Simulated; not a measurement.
Values are calculated unless marked as measured or tabulated.
Nd4+, 56 electrons, occupied as [Xe] 4f1.75 6p0.25 (fractional occupations, a model configuration). Level of theory: scalar-relativistic Kohn-Sham, exchange-only LDA, spin-polarised, spherical densities, point nucleus; open shells are filled with parallel spins first (spin-orbit coupling, left out, can overturn this in heavy ions) (a radial shooting solver on a logarithmic mesh with Libxc functionals).

Normalised radial functions P(r) = r R(r), r in bohr:

```
   r/bohr * 4f up, o 5d up, + 6p up (the largest magnitude, 1.07, reaches the edge; | marks zero, & curves that meet)
 0.001771                             &
 0.002061                             &
 0.002381                             &
 0.002772                             &
 0.003227                             &
 0.003756                             &
 0.004338                             &
  0.00505                             &
 0.005879                             &
 0.006844                             &
 0.007904                             &
 0.009202                             &
  0.01071                             &+
  0.01247                             &+
   0.0144                             &+
  0.01677                             &+
  0.01952                             &+
  0.02272                             & +
  0.02645                             & +
  0.03055                             *o+
  0.03557                             *o+
  0.04141                             *o +
   0.0482                             * o+
  0.05567                             * o+
  0.06481                             * +o
  0.07545                             |*+o
  0.08783                             |&  o
   0.1014                             +*   o
   0.1181                            +| *   o
   0.1375                          +  |  *  o
     0.16                         +   |    *o
   0.1848                         +   |     o*
   0.2152                         +   |    o   *
   0.2505                          +  | o         *
   0.2916                            o+              *
   0.3368                         o   | +               *
   0.3921                      o      |   +                 *
   0.4564                    o        |     +                 *
   0.5314                   o         |     +                   *
   0.6186                    o        |   +                      *
   0.7144                       o     |+                         *
   0.8317                          + o|                        *
   0.9682                      +      |    o                 *
    1.127                    +        |          o       *
    1.302                    +        |              o*
    1.515                      +      |           *      o
    1.764                           + |        *          o
    2.054                             |    +*            o
    2.372                             |   *     +      o
    2.761                             | *          o +
    3.215                             |*       o       +
    3.742                             *     o         +
    4.322                             *  o         +
    5.031                             *o      +
    5.857                             *o   +
    6.819                             & +
    7.875                             &+
    9.168                             &
    10.67                             &
```

4f up: eigenvalue -51.913 eV, 0 radial nodes, <r> = 0.885 bohr, 90 % of the charge inside 1.46 bohr. 5d up (empty): eigenvalue -36.526 eV, 2 radial nodes at r = 0.282, 0.851 bohr, <r> = 2.04 bohr, 90 % of the charge inside 3.01 bohr. 6p up: eigenvalue -24.982 eV, 4 radial nodes at r = 0.102, 0.301, 0.737, 1.84 bohr, <r> = 3.44 bohr, 90 % of the charge inside 4.83 bohr.

Cost: the run behind this took 0.27 s of wall time on one thread (processor not recorded).
